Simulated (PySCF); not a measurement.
Stepwise substitution at one centre (Ge Cl-OCH3). Gas-phase values, no solvent. One relaxed conformer stands for each flexible species; it need not be the lowest. Strings in code marks are SMILES.

Computed with B3LYP-D3(BJ)/def2-TZVP // PBE0-D3(BJ)/def2-SVP (PySCF). All candidates: neutral, multiplicity 1. B3LYP has the VWN-RPA correlation part, as in Gaussian. Delta-SCF ions had no search for a lower state. Excitations are Tamm–Dancoff values on a coarser integration grid. The basis has no diffuse functions, so Rydberg states are missing or too high.

The S1 excitation (TDA) is 6.39 eV. The vertical ionisation energy (Delta-SCF) is 10.07 eV. The HOMO–LUMO gap is 7.54 eV.

Problem. Say which member has these values.
A) `C[O][Ge]([Cl])([O]C)[O]C`
B) `C[O][Ge]([Cl])([Cl])[O]C` (C–O–Ge–Cl torsion 58°, Cl–Ge–O–C torsion 58°)
C) `[Cl][Ge]([Cl])([Cl])[Cl]`
D) `C[O][Ge]([Cl])([Cl])[Cl]`

Solution. A, `C[O][Ge]([Cl])([O]C)[O]C`. The others give `C[O][Ge]([Cl])([Cl])[Cl]`: 5.54 eV, 10.84 eV, 6.62 eV; `C[O][Ge]([Cl])([Cl])[O]C` (C–O–Ge–Cl torsion 58°, Cl–Ge–O–C torsion 58°): 5.92 eV, 10.37 eV, 7.04 eV; `[Cl][Ge]([Cl])([Cl])[Cl]`: 5.60 eV, 11.46 eV, 6.70 eV
